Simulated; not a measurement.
Reactions of C₂H₃FS, SMILES `C=C(F)S`.

Computed with an electronic-structure code on PBE0-D4/def2-TZVP structures; ΔE is electronic, products minus reactants. CBS: MP2 limit from def2 TZ/QZ plus the TZ coupled-cluster correction, frozen cores. This one scheme is used for every species, atoms too. DFT in def2-TZVPP. No spin–orbit coupling; open shells (•) take unrestricted orbitals. Spin–orbit coupling would lower the free atoms: a little for C, F, S. Elements past krypton have def2 core potentials. Bonds to I are less sure, by a few kJ/mol each and by 10 to 20 or more in all where they break to atoms, as the def2 sets lack core-valence functions. One conformer a species, not always the lowest.

```csv
reaction,PBE-D4 (kcal/mol),r2SCAN-D4 (kcal/mol),ωB97M-V (kcal/mol),B2PLYP (kcal/mol)
`C=C(F)S` + HCl → `C=C(F)Cl` + H₂S,2.8,3.0,2.8,2.9
`C=C(F)S` → 2 C• + F• + 3 H• + S•,655.9,636.2,634.9,624.1
`C=C(F)S` + CH₃OH → `C=C(S)OC` + H–F,-8.0,-7.6,-7.7,-7.7
`C=C(F)S` + `[NH2][AlH2]` → `C=C(F)[NH][AlH2]` + H₂S,-6.0,-6.7,-6.7,-6.4
`C=C(F)S` + HI → `C=C(S)I` + H–F,-5.4,-3.5,-3.8,-5.3
```

Give the CCSD(T)/CBS values in the same order. (Best estimate.)

The program gave: 3.4, 630.0, -10.0, -5.7, -9.7 kcal/mol.

Largest T1 diagnostic: 0.013, for `C=C(F)[NH][AlH2]`.

Wall times of runs on species here (2 to 11 atoms): PBE0-D4/def2-TZVPP single point (11 runs), 0.15 to 3.4 s each on 2 to 4 threads; PBE0-D4/def2-TZVP vibrational analysis (9 runs), 1.2 s to 1.9 min each on 2 threads. The processor was Arm Neoverse V2 (where recorded). Some hosts were shared, and the program was a development build.
